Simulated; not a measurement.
C4H11FO3Si2 (`C=C[Si@@H](OC)O[Si@H](F)OC`). The species carries charge 0 and has multiplicity 1. The structure was optimised at the PBE0-D4/def2-TZVP level. It is one conformer, not always the lowest.

```xyz
21

C     0.930    2.445    1.326
C     1.332    2.027    0.129
Si    0.240    1.093   -1.028
O     1.043   -0.275   -1.432
C     0.553   -1.212   -2.366
O    -1.186    0.749   -0.299
Si   -2.003   -0.208    0.714
F    -2.052    0.548    2.119
O    -1.324   -1.663    0.907
C    -0.053   -1.939    1.466
H     1.586    2.997    1.994
H    -0.074    2.252    1.695
H     2.350    2.253   -0.185
H    -0.101    1.836   -2.266
H    -0.206   -1.856   -1.909
H     1.385   -1.835   -2.699
H     0.115   -0.720   -3.242
H    -3.374   -0.413    0.237
H     0.747   -1.569    0.819
H     0.041   -3.021    1.563
H     0.049   -1.488    2.457
```

Q: What is the dipole moment at B3LYP/def2-TZVPP? (Estimate.)

A: Computed: 1.63 D, with components (1.29, -0.67, -0.74) D in this frame, pointing from negative to positive charge.

Q: And with PBE, r2SCAN, ωB97M-V? (An estimate is asked.)

A: The calculation gave: PBE 1.59 D, r2SCAN 1.61 D, ωB97M-V 1.63 D.

Q: Give the Mulliken charges with B3LYP, r2SCAN, ωB97M-V in def2-TZVPP. (Best estimate.)

A: Computed: 
```
atom  B3LYP  r2SCAN  ωB97M-V
  C1  -0.20   -0.14    -0.19
  C2  -0.21   -0.20    -0.23
 Si3   0.61    0.62     0.54
  O4  -0.39   -0.39    -0.37
  C5  -0.12    0.00    -0.18
  O6  -0.35   -0.37    -0.35
 Si7   0.72    0.73     0.65
  F8  -0.32   -0.32    -0.31
  O9  -0.37   -0.37    -0.36
 C10  -0.13    0.00    -0.19
 H11   0.11    0.08     0.11
 H12   0.11    0.09     0.11
 H13   0.09    0.07     0.10
 H14  -0.10   -0.10    -0.04
 H15   0.10    0.06     0.11
 H16   0.11    0.07     0.13
 H17   0.10    0.06     0.12
 H18  -0.09   -0.08    -0.03
 H19   0.10    0.07     0.12
 H20   0.11    0.07     0.13
 H21   0.11    0.08     0.13
```

B3LYP here is the variant with VWN-RPA as its local correlation; programs differ in this.

Wall-clock times of runs on this molecule (21 atoms): PBE0-D4/def2-TZVPP single point, 19 s; B97M-V/def2-TZVPP single point, 22 s; wB97M-V/def2-TZVPP single point, 26 s; PBE0-D4/def2-TZVP relaxation, 1.7 min. They ran on one NVIDIA H100 GPU, with 4 threads (processor not recorded). Some GPUs were shared, so the times are rough. The program was a development build.
